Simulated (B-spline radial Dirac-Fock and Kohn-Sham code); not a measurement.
## Core and valence levels of Db⁸¹⁺

System: Db⁸¹⁺ in the configuration [Ar] 3d6 (predicted ground configuration); nuclear rms radius 5.9599 fm (A = 268).

The run's input, task.json:

```json
{"items": [{
  "Z": 105,
  "q": 81,
  "cfg": [[1, 0, 2], [2, 0, 2], [2, 1, 6], [3, 0, 2], [3, 1, 6], [3, 2, 6]],
  "A": 268,
  "rrms": 5.9599,
  "do": ["binding"]
}]}
```

Launch: `python xray_run.py task.json out`

Level of theory: Dirac-Fock (average of configuration) total-energy differences with a finite nucleus, the Breit interaction including its frequency dependence, and self-energy and vacuum-polarisation corrections; an atomic code on a B-spline grid. No correlation. Energies are counted from the vacuum level.

All terms are in eV, carry their sign (relaxation lowers the binding energy) and add up to the binding energy; ⟨r⟩ is the mean radius of the orbital in the initial state.

```
  subshell  −ε (Koopmans)  relaxation    Gaunt  retardation      QED  binding energy  ⟨r⟩ (bohr)
    K (1s)       168818.6      -58.79  -849.38        81.66  -415.19        167576.9       0.011
   L1 (2s)        38729.5      -17.69  -112.99         9.21   -76.40         38531.6       0.045
L2 (2p1/2)        37773.1      -23.08  -184.53        13.66   -12.44         37566.7       0.036
L3 (2p3/2)        30121.6      -16.04  -105.76        26.90   -11.66         30015.0       0.048
   M1 (3s)        14558.9       -2.65   -27.89         2.79   -19.11         14512.0       0.116
M2 (3p1/2)        14146.7       -3.45   -43.65         3.11    -3.96         14098.7       0.107
M3 (3p3/2)        12168.3       -2.20   -25.40         7.01    -3.92         12143.8       0.127
 M4,5 (3d)        11408.0       -3.00   -15.88         2.60     0.16         11391.8       0.113
```

For the deepest level, K (1s), the Breit terms make up -0.458 % of the binding energy, QED -0.248 % and orbital relaxation -0.035 %.

Spin-orbit splittings: 2p 7551.6 eV, 3p 1954.9 eV.

Going to the tabulated ground configuration of the next ion removes an electron from M4,5 (3d), computed at 11391.8 eV. NIST lists 11240 ± 160 eV as the ionisation energy of this species (theoretical), -151.84 eV from the computed value, within the stated uncertainty.
